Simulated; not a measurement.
Consider the cleavage of the Si–Si bond: `FC1(F)C[SiH]1[SiH3]` + `[OH][SnH]([F])[F]` → `[F][SnH]([F])[O][SiH3]` + `FC1(F)C[SiH2]1`.

Program: an electronic-structure code. Geometries: PBE0-D4/def2-TZVP. ΔE: electronic, gas phase. CCSD(T)/CBS is the MP2 limit (def2-TZVPP, def2-QZVPP) plus CCSD(T) − MP2 in def2-TZVPP, frozen cores. DFT in def2-TZVPP. Elements past krypton have def2 core potentials. For Sn outer-core shells are correlated without core-valence functions, which leaves a few kJ/mol of doubt a bond. One conformer a species, not always the lowest.

`FC1(F)C[SiH]1[SiH3]`:

Z-matrix (Å, degrees):
```
C
F 1 1.352
C 1 1.502 2 115.5
F 1 1.350 2 108.7 3 -132.1
Si 1 1.880 2 121.6 3 77.6
H 3 1.086 1 115.2 2 -133.4
H 3 1.086 1 115.4 2 3.1
Si 5 2.322 1 118.9 2 -3.6
H 5 1.481 1 115.8 2 152.1
H 8 1.485 5 110.4 1 94.4
H 8 1.487 5 110.2 1 -145.0
H 8 1.485 5 107.6 1 -25.6
```

`[OH][SnH]([F])[F]`:

Z-matrix (Å, degrees):
```
Sn
F 1 1.904
F 1 1.904 2 102.4
O 1 1.929 2 107.5 3 -113.1
H 1 1.682 2 112.3 3 120.7
H 4 0.961 1 113.7 2 55.1
```

`[F][SnH]([F])[O][SiH3]`:

Z-matrix (Å, degrees):
```
Sn
F 1 1.900
O 1 1.916 2 106.4
F 1 1.900 2 103.9 3 112.2
H 1 1.682 2 112.5 3 -126.1
Si 3 1.647 1 137.4 2 53.3
H 6 1.485 3 108.8 1 122.9
H 6 1.485 3 108.9 1 -117.9
H 6 1.486 3 110.8 1 2.5
```

`FC1(F)C[SiH2]1`:

Cartesian coordinates in Å:
```
F 0.593 1.929 0.065
C -0.113 0.845 -0.320
F -1.114 1.245 -1.134
C -0.519 -0.095 0.793
Si 0.662 -0.852 -0.456
H -0.145 0.171 1.777
H -1.562 -0.397 0.783
H 0.124 -1.814 -1.439
H 2.075 -1.032 -0.069
```

| level | ΔE (kcal/mol) |
| --- | --- |
| r2SCAN-D4 | -18.2 |
| ωB97X-V | -20.1 |
| MP2/def2-TZVPP | -21.9 |
| SCS-MP2/def2-TZVPP | -23.3 |
| CCSD/def2-TZVPP | -21.7 |
| CCSD(T)/def2-TZVPP | -20.6 |
| HF/CBS(def2) | -28.8 |
| CCSD/CBS(def2) | -22.1 |

Problem. What does CCSD(T)/CBS give? (Estimate.)

Solution. Computed: -20.9 kcal/mol. The listed levels differ from it by 2.7, 0.8, -1.0, -2.4, -0.8, 0.3, -7.9, -1.2 kcal/mol.

Largest T1 diagnostic among the species: 0.015.

In def2-TZVPP, CCSD(T) changes the Hartree–Fock value by +7.4 kcal/mol (the triples alone add +1.2 kcal/mol) and MP2 changes it by +6.1 kcal/mol. From PBE to PBE0 (25 % exact exchange), in def2-TZVPP and without D4, ΔE moves by −2.5 kcal/mol.

CCSD(T)/CBS has its own doubt, a few kJ/mol and more with outer-core shells, so smaller differences from it don't rank the levels.

Wall times of runs on species here (6 to 12 atoms): PBE0-D4/def2-TZVPP single point (4 runs), 1.6 to 4.2 s each on 2 to 4 threads, plus one NVIDIA H100 GPU for one of the runs; wB97X-V/def2-TZVPP single point (4 runs), 3.7 to 11 s each on 2 to 4 threads, plus one NVIDIA H100 GPU for one of the runs; PBE0-D4/def2-TZVP relaxation (4 runs), 17 to 48 s each on 2 to 4 threads, plus one NVIDIA H100 GPU for one of the runs; CCSD(T)/def2-TZVPP single point (4 runs), 4.5 s to 3.2 min each on 2 to 4 threads, plus one NVIDIA H100 GPU for one of the runs. They ran on AMD EPYC 7R13 or Arm Neoverse V2 (where recorded). Some hosts and some GPUs were shared, and the program was a development build.
